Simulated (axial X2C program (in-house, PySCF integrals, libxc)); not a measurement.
# TsF⁻: cheaper levels and CCSD(T), with spin–orbit coupling

All values were computed with an in-house relativistic program for diatomic molecules. Two-component (2c) means X2C with spin–orbit coupling and atomic mean-field two-electron Coulomb and Gaunt terms. Basis: Ts dyall-acv3z [15s17p12d9f1g], F dyall-av3z [7s6p3d2f] (cores contracted in-house); Gaussian nuclei, density fitting, unrestricted open shells. Masses: Ts 294 u (mass number), F 18.998 u.

State: Ω = 1/2 (⟨Sz⟩ = 0.27, ⟨Lz⟩ = 0.23 at HF); fragments Ts + F-.

```csv
level,Re (Å),ωe (cm⁻¹),De (eV)
PBE0,2.467,281.9,1.45
HF,2.502,261.4,n/a
MP2,2.495,275.1,1.31
CCSD,2.489,277.6,1.37
M06,2.486,279.8,1.59
```

Correlated methods: 15 electrons correlated (number of frozen shells: Ts 6 s, 5 p, 4 d, 2 f; F 1 s), 275 virtual spin orbitals or spinors in MP2, 90 natural virtuals in coupled cluster.

CCSD(T), same Hamiltonian and basis:

Re = 2.489 Å, ωe = 279.0 cm⁻¹; T1 = 0.015 (Lee–Taylor normalisation).

(1) Give the differences from CCSD(T) in the columns below.

The state is one determinant whose occupation by symmetry is held fixed; it was picked as the lowest of a PBE0 search that is not exhaustive. De is counted from the lowest determinant-based energies of the atoms at the same level, without counterpoise correction. De is not given where an atomic determinant may have missed its ground term or J level, or where the truncated virtual space spoils (T). Density functionals use the spin component along the axis (collinear). Coupled cluster ran in a truncated set of natural virtual spinors; the MP2 energy of the rest was added. (T) has no such correction and the atoms are truncated less, which lowers De at CCSD(T) by a hundredth of an eV or more. Without a current term, density functionals place determinants with orbital angular momentum somewhat too high. The highest occupied level of some functionals is positive through self-interaction error; at Hartree–Fock it is bound. With the outer-core shells frozen, correlated bond lengths of heavy atoms tend to come out a few hundredths of an ångström too long.

Results:

(1) 

```csv
level,ΔRe (Å),Δωe (cm⁻¹)
PBE0,-0.022,2.9
HF,0.013,-17.6
MP2,0.006,-3.9
CCSD,0.000,-1.4
M06,-0.003,0.8
```

Cost: 5 timed runs behind this (inputs of 2 atoms) needed 18 to 79 s of wall time each (median 25 s), on one thread of Arm Neoverse V1. The hosts were shared with other jobs, which can slow a run.
